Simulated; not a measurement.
C$_{4}$H$_{9}$, charge +1, singlet, at a GFN2-xTB geometry (a state made from the parent by changing its charge); CASSCF(6,6)/STO-3G.

Here is a job for the program.
Input:
```yaml
crystal:
  periodic: [false, false, false]
  atoms:
    - {symbol: C, position_ang: [-0.33367369, 1.40776016, -0.05849622]}
    - {symbol: C, position_ang: [0.00000000, 0.00000000, -0.00000000]}
    - {symbol: C, position_ang: [1.36861445, -0.41050607, 0.23436692]}
    - {symbol: C, position_ang: [-1.03494076, -0.99725409, -0.17587071]}
    - {symbol: H, position_ang: [0.27397490, 1.90194921, -0.82483171]}
    - {symbol: H, position_ang: [-0.01490138, 1.90370246, 0.86516777]}
    - {symbol: H, position_ang: [-1.38693174, 1.60583294, -0.23873802]}
    - {symbol: H, position_ang: [2.06448671, 0.41586491, 0.35245699]}
    - {symbol: H, position_ang: [1.70398747, -1.06581064, -0.57731686]}
    - {symbol: H, position_ang: [1.41511119, -1.06405738, 1.11268261]}
    - {symbol: H, position_ang: [-1.54464795, -0.83876845, -1.13285064]}
    - {symbol: H, position_ang: [-0.67755497, -2.02169785, -0.11371898]}
    - {symbol: H, position_ang: [-1.83352424, -0.83701520, 0.55714883]}
basis:
  gaussian:
    orbitals: STO-3G
hamiltonian:
  xc: hf
total_charge: 1
magnetization: {spin_polarized: false}
correlation: {active_space: {window: {electrons: 6, orbitals: 6}}}
```

**Question.** Predict the main parts of the log of this run.

**Answer.** 
```
Functional definition: HF
403 factors; integrals over basis functions are off by at most 3.7e-5 eV
mean field evaluation 1: about -4206.6059 eV, gradient 1.6e1 eV
mean field evaluation 2: about -4206.8012 eV, gradient 1.5e1 eV
mean field evaluation 4: about -4207.6619 eV, gradient 1.4e0 eV
mean field evaluation 8: about -4207.6703 eV, gradient 5.3e-6 eV
mean field -4207.67034502 eV, -154.6290331181 hartree, gradient 6.0e-7 eV, S^2 0.000000; 0 other end points of the search recorded, 0 dependent functions left out
reference -4207.67034502 eV, -154.6290331181 hartree; 16, 16 occupied and 13, 13 virtual orbitals, 403 factors
state -4208.79049583 eV, -154.6701979012 hartree
Total energy: -4208.79049583 eV, -154.6701979012 hartree
```
